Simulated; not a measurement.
Ag V, configuration [Kr] 4d7.

All-electron calculation, scalar-relativistic Kohn-Sham, BLYP, spin-unpolarised, spherical densities, finite nucleus; Fermi nuclear charge, rms radius 4.5454 fm. Program: a radial shooting solver on a logarithmic mesh with Libxc functionals.

Energy parts (hartree):
| part | energy |
|---|---|
| total | -5312.18758 |
| kinetic | 5519.06579 |
| electron-nucleus | -12749.83365 |
| Hartree | 2066.34284 |
| exchange-correlation | -147.76256 |

Orbitals (lengths in bohr, moments of r in powers of bohr; <r^-3> diverges for s and p1/2; r(90%) holds 90 % of the orbital's charge):
orbital  occ.  eigenvalue (hartree)  r(90%)  <r^-3>     <r^2>  <1/r>
1s          2             -933.1239  0.0558       -  0.001308  49.43
2s          2             -139.2254   0.208       -   0.02146  11.23
2p          6             -125.1184   0.192    3780   0.01690  10.85
3s          2             -27.24998   0.543       -    0.1554  3.944
3p          6             -22.61728   0.553   675.7    0.1569  3.758
3d         10             -15.30937   0.547   92.35    0.1423  3.532
4s          2              -5.55123    1.30       -    0.9158  1.534
4p          6              -4.18463    1.43   117.1     1.087  1.390
4d          7              -2.19588    1.85   10.89     1.693  1.100

The highest occupied level is 4d at -59.753 eV. The density falls to 0.001 e/bohr^3 at r = 2.91 bohr. Summed over all electrons, <r^2> = 23.03 bohr^2, which gives a Langevin (diamagnetic) susceptibility term of -18.2 x 10^-6 cm^3/mol. The electron density at the nucleus is 1.494e+05 e/bohr^3 (large components only). For comparison, the ionisation energy in NIST's Atomic Spectra Database is 65 eV (theoretical). In exact Kohn-Sham theory the highest level is minus the ionisation energy, but local and semilocal functionals leave it too shallow, through self-interaction and a potential that decays too fast; potentials with the right tail come closer.

Beside tabulated values, note that spin-unpolarised runs miss the spin-polarisation part of the exchange energy of open shells.

The calculation behind this took 0.2 s of wall time on one thread (processor not recorded).
